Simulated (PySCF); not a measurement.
Several molecules and their computed UV-vis stick spectra, shuffled. Theory: TDDFT CAM-B3LYP/def2-SVPD, vertical, gas phase, core orbitals frozen in the response in PySCF 2.14.0, density-fitted response routines. Geometries: PBE0-D3(BJ)/def2-SVP; one conformer of each isolated species. Triplets are in the Tamm–Dancoff approximation. Atoms past krypton carry core potentials; spin–orbit coupling is left out. Ions are computed without counter-ions or solvent.

A. `n1cc[n+](C)cc1C`
B. `C=[CH][Cd][CH]=C`
C. `N#[C][GeH2][O][SiH3]`
D. `ClC(F)([Si](C)(C)C)F`
E. `C[C@H](O)C#N`

Lowest singlet levels (six at most, fewer where fewer were computed) with oscillator strengths:

1. 3.88 eV (f 0.002); 4.96 eV (f 0.141); 5.16 eV (f 0.000); 6.31 eV (f 0.048); 7.16 eV (f 0.484); 7.34 eV (f 0.003); T1 3.17 eV
2. 5.15 eV (f 0.001); 5.40 eV (f 0.008); 6.20 eV (f 0.000); 6.21 eV (f 0.136); 6.28 eV (f 0.001); 6.41 eV (f 0.138); T1 4.15 eV
3. 6.66 eV (f 0.000); 7.00 eV (f 0.001); 7.20 eV (f 0.008); 7.38 eV (f 0.005); 7.49 eV (f 0.000); 7.97 eV (f 0.005); T1 5.80 eV
4. 7.40 eV (f 0.003); 7.54 eV (f 0.015); 7.95 eV (f 0.009); 8.06 eV (f 0.001); 8.63 eV (f 0.007); 8.80 eV (f 0.013); T1 6.20 eV
5. 7.37 eV (f 0.068); 7.72 eV (f 0.001); 8.35 eV (f 0.074); 8.40 eV (f 0.034); 8.55 eV (f 0.201 summed over 2 states); 8.79 eV (f 0.008); T1 6.47 eV

Question: Which spectrum belongs to which structure?

Answer: 1 = A, 2 = B, 3 = C, 4 = E, 5 = D.
- A: S1 at 3.88 eV, HOMO→LUMO (88%), HOMO-1→LUMO (10%); Löwdin shares by element: HOMO nitrogen 56% or more, carbon 27% or more (atoms not listed hold the other 18%); LUMO nitrogen 44%, carbon 28% or more (atoms not listed hold the other 28%); HOMO -14.10 and LUMO -6.19 eV.
- B: S1 at 5.15 eV, HOMO→LUMO (92%); for S1 the Löwdin share of cadmium is 16% in HOMO and 54% in LUMO; HOMO -8.44 and LUMO 0.07 eV; point group C2, 1 of its 6 listed states under f = 0.0005.
- C: S1 at 6.66 eV, HOMO→LUMO (80%), HOMO-2→LUMO (11%); Löwdin shares by element: HOMO oxygen 38%, hydrogen 25% or more, silicon 20% (atoms not listed hold the other 17%); LUMO germanium 27%, carbon 17%, nitrogen 15%, oxygen 12% (atoms not listed hold the other 29%); HOMO -10.30 and LUMO -0.25 eV.
- D: S1 at 7.37 eV, HOMO→LUMO+1 (70%), HOMO-4→LUMO+1 (10%); Löwdin shares by element: HOMO chlorine 36%, carbon 28% or more, silicon 13% (atoms not listed hold the other 22%); LUMO carbon 29% or more, silicon 16% (atoms not listed hold the other 56%); HOMO -9.94 and LUMO 0.95 eV.
- E: S1 at 7.40 eV, HOMO→LUMO (22%), HOMO-1→LUMO+1 (19%), HOMO-1→LUMO (17%); Löwdin shares by element: HOMO oxygen 58%, carbon 18% or more, nitrogen 10%; LUMO carbon 28% or more, oxygen 20%, hydrogen 13% or more (atoms not listed hold the other 39%); HOMO -10.59 and LUMO 0.65 eV.
D and E have S1 within 0.04 eV of each other; their strongest listed levels stand at 8.55 eV (f 0.201) and 7.54 eV (f 0.015).

Timing: 5 timed runs behind this (TDDFT CAM-B3LYP/def2-SVPD; inputs of 10 to 17 atoms) took 73 s to 6.5 min of wall time each (median 3.4 min), on one thread of Arm Neoverse V1 (where recorded). Some hosts were shared with other jobs.
